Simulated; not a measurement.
The gradient vanishes at this geometry of Al(Me)Cl.

```xyz
6

Al     0.8608    -0.5741     0.9291
C     -0.0149     0.5615    -0.4361
H     -0.9709     0.9299    -0.0317
H     -0.2335    -0.0540    -1.3231
H      0.6037     1.4175    -0.7350
Cl    -0.2450    -2.2807     1.5967
```
Charge 0, spin multiplicity 2.

### Question
A frequency calculation with PBE/def2-TZVP, unrestricted follows. What does it show?

### Answer
Minimum. Vibrational wavenumbers (cm⁻¹): 58, 151, 454, 548, 595, 667 (the lowest ones). No other multiplicity that converged ends lower. At this point <S²> = 0.75.
